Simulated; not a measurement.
Gas-phase electronic energies from the program, PBE0-D4/def2-TZVP geometries. CCSD(T)/CBS is the MP2 limit (def2-TZVPP, def2-QZVPP) plus CCSD(T) − MP2 in def2-TZVPP, frozen cores. This one scheme is used for every species. DFT in def2-TZVPP. Each species was taken in one conformer, which may not be the lowest.

`B[SiH2]C=N` + `OCO` → `N=C[SiH3]` + `BOCO`  (formal exchange of groups at the Si–B bond)

`B[SiH2]C=N`:

```xyz
10

B    -1.223    0.941    1.183
Si   -0.578   -0.182   -0.350
C     1.303   -0.073   -0.576
N     2.115   -1.047   -0.563
H    -0.748    2.023    1.366
H    -2.098    0.587    1.917
H    -1.234    0.397   -1.564
H    -0.912   -1.632   -0.270
H     1.748    0.921   -0.719
H     1.627   -1.935   -0.424
```

`OCO`:

Z-matrix (Å, degrees):
```
C
O 1 1.397
O 1 1.396 2 112.9
H 1 1.095 2 105.2 3 -122.5
H 1 1.095 2 112.0 3 118.6
H 2 0.962 1 107.9 3 -61.7
H 3 0.962 1 107.9 2 -61.7
```

`N=C[SiH3]`:

Cartesian coordinates in Å:
```
N -0.632 1.386 0.782
C 0.199 0.439 0.625
Si -0.029 -0.778 -0.802
H -0.390 1.967 1.589
H 1.059 0.299 1.299
H -0.158 -2.153 -0.248
H 1.184 -0.746 -1.662
H -1.234 -0.414 -1.583
```

`BOCO`:

Z-matrix (Å, degrees):
```
C
O 1 1.416
O 1 1.382 2 111.0
H 1 1.096 2 106.2 3 -122.2
H 1 1.093 2 110.1 3 118.1
B 2 1.344 1 121.5 3 -104.2
H 3 0.962 1 108.8 2 -65.4
H 6 1.202 2 120.0 1 -2.9
H 6 1.196 2 117.0 1 177.8
```

Task: Is it downhill or uphill in electronic energy at CCSD(T)/CBS, and by how much? (Estimate.)

Result: the program gave: Downhill: ΔE = -159.3 kJ/mol.

Task: What do these levels give: PBE-D4, PBE0-D4, B2PLYP, MP2/def2-TZVPP, CCSD/def2-TZVPP, CCSD/CBS(def2)? (Best estimate.)

Result: the program gave: PBE-D4 -148.5, PBE0-D4 -151.4, B2PLYP -166.6, MP2/def2-TZVPP -167.3, CCSD/def2-TZVPP -161.4, CCSD/CBS(def2) -159.1 kJ/mol.

Largest T1 diagnostic among the species: 0.014.

Wall-clock times of runs on species here (7 to 10 atoms): PBE-D4/def2-TZVPP single point (4 runs), 1.1 to 2.6 s each on 2 threads; CCSD(T)/def2-QZVPP single point, 3.1 s on one NVIDIA H100 GPU, with 2 threads; PBE0-D4/def2-TZVP relaxation (4 runs), 6 to 77 s each on 2 threads; PBE0-D4/def2-TZVP vibrational analysis (3 runs), 52 s to 2 min each on 2 threads. They ran on various AMD EPYC, Arm Neoverse and Intel Xeon processors. The hosts and some GPUs were shared, and the program was a development build.
